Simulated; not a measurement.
A set of 12 reactions (ligand exchange), with CCSD(T)/CBS values in kJ/mol:

```json
{"reaction": "`O[SiH2][SiH2]O[SiH3]` + `OCO` → `OCO[SiH2]O` + `[SiH3]O[SiH3]`", "ΔE": "-126.6"}
{"reaction": "`CC(C)NB(F)Cl` + HBr → `FB(Cl)Br` + `CC(C)N`", "ΔE": "62.3"}
{"reaction": "`O[SiH2][Ga]1[CH2][S]1` + `CN[SiH3]` → `CN([SiH3])[SiH2]O` + `[CH2]1[S][GaH]1`", "ΔE": "-47.4"}
{"reaction": "`N[SiH2][SiH2]F` + `[SiH3][SeH]` → `N[SiH2][Se][SiH3]` + `F[SiH3]`", "ΔE": "-94.3"}
{"reaction": "`[F][Sn]([F])([F])[O][SiH3]` + `[SiH3]P` → `[SiH3]P[SiH3]` + `[OH][Sn]([F])([F])[F]`", "ΔE": "69.8"}
{"reaction": "`[SiH3][S][GaH][SiH3]` + `O[SiH](Cl)Cl` → `[SiH3]O[SiH](Cl)Cl` + `[SiH3][GaH][SH]`", "ΔE": "-43.2"}
{"reaction": "`BCC[SiH2]C` + `N[SiH](F)F` → `BN[SiH](F)F` + `CC[SiH2]C`", "ΔE": "-136.4"}
{"reaction": "`BN[SiH2]Cl` + `C[SeH]` → `C[Se][SiH2]Cl` + `BN`", "ΔE": "-17.4"}
{"reaction": "`BN[SiH2]Cl` + `SS` → `SS[SiH2]Cl` + `BN`", "ΔE": "-12.4"}
{"reaction": "`C=C(C)[SiH3]` + `[OH][Mg][F]` → `[F][Mg][O][SiH3]` + `C=CC`", "ΔE": "-124.6"}
{"reaction": "`[NH2][AlH][N]([SiH3])[SiH3]` + `BS` → `B[S][AlH][NH2]` + `[SiH3]N[SiH3]`", "ΔE": "3.1"}
{"reaction": "`C[Si]([SiH3])(Cl)Cl` + `OB(Cl)Cl` → `[SiH3]OB(Cl)Cl` + `C[SiH](Cl)Cl`", "ΔE": "-89.0"}
```

Gas-phase electronic energies from the program, PBE0-D4/def2-TZVP geometries. CCSD(T)/CBS is the MP2 limit (def2-TZVPP, def2-QZVPP) plus CCSD(T) − MP2 in def2-TZVPP, frozen cores. This one scheme is used for every species. Functionals use def2-TZVPP. B3LYP here is the variant with VWN-RPA as its local correlation; programs differ in this. Elements past krypton have def2 core potentials. For Br, Ga, Mg, Se, Sn outer-core shells are correlated without core-valence functions, which leaves a few kJ/mol of doubt a bond. Scalar relativity is left out up to krypton. One conformer a species, not always the lowest.

Give the mean, mean absolute and largest difference (level minus CCSD(T)/CBS, kJ/mol) for: r2SCAN-D4, ωB97X-V, ωB97M-V, B2PLYP, PBE, r2SCAN, PBE0, B3LYP, SCS-MP2/def2-TZVPP, CCSD(T)/def2-TZVPP, HF/def2-QZVPP, HF/CBS(def2), MP2/CBS(def2), CCSD/CBS(def2). (Estimate.)

The program gave:
| level | mean | mean absolute | largest |
| --- | --- | --- | --- |
| r2SCAN-D4 | 0.9 | 4.0 | -9.0 |
| ωB97X-V | 1.4 | 2.7 | 8.4 |
| ωB97M-V | -0.3 | 2.2 | -7.0 |
| B2PLYP | -0.5 | 3.4 | -5.3 |
| PBE | 5.1 | 14.1 | 25.9 |
| r2SCAN | 0.7 | 4.0 | -8.5 |
| PBE0 | 3.5 | 9.3 | 17.5 |
| B3LYP | 1.5 | 4.6 | 13.3 |
| SCS-MP2/def2-TZVPP | -2.6 | 6.1 | -13.1 |
| CCSD(T)/def2-TZVPP | 0.4 | 2.7 | -5.4 |
| HF/def2-QZVPP | -3.5 | 16.6 | 33.3 |
| HF/CBS(def2) | -3.5 | 16.7 | 33.7 |
| MP2/CBS(def2) | -3.6 | 4.4 | -13.2 |
| CCSD/CBS(def2) | 0.0 | 2.6 | 5.0 |

The largest T1 diagnostic in the set is 0.015, for `O[SiH2][Ga]1[CH2][S]1` (customary mark 0.02).

CCSD(T)/CBS is a level of theory with its own doubt, and the functionals carry their triple-zeta basis error, so these figures describe this set and don't rank the functionals.

Wall times of runs on species here (2 to 16 atoms): PBE0-D4/def2-TZVPP single point (46 runs), 0.5 to 10 s each on 2 to 8 threads, plus one NVIDIA H100 GPU for 2 of the runs; B97M-V/def2-TZVPP single point (39 runs), 1.4 to 15 s each on 2 to 8 threads; wB97M-V/def2-TZVPP single point (46 runs), 1.5 to 20 s each on 2 to 8 threads, plus one NVIDIA H100 GPU for 2 of the runs; CCSD(T)/def2-QZVPP single point (12 runs), 3.1 s to 1.9 min each on 2 threads, plus one NVIDIA H100 GPU for 6 of the runs; PBE0-D4/def2-TZVP relaxation (46 runs), 2.5 s to 3.7 min each on 2 to 8 threads, plus one NVIDIA H100 GPU for 2 of the runs; PBE0-D4/def2-TZVP vibrational analysis (38 runs), 3.5 s to 4 min each on 2 to 8 threads. They ran on various AMD EPYC, Arm Neoverse and Intel Xeon processors (where recorded). Some hosts and some GPUs were shared with other jobs. The program was a development build.
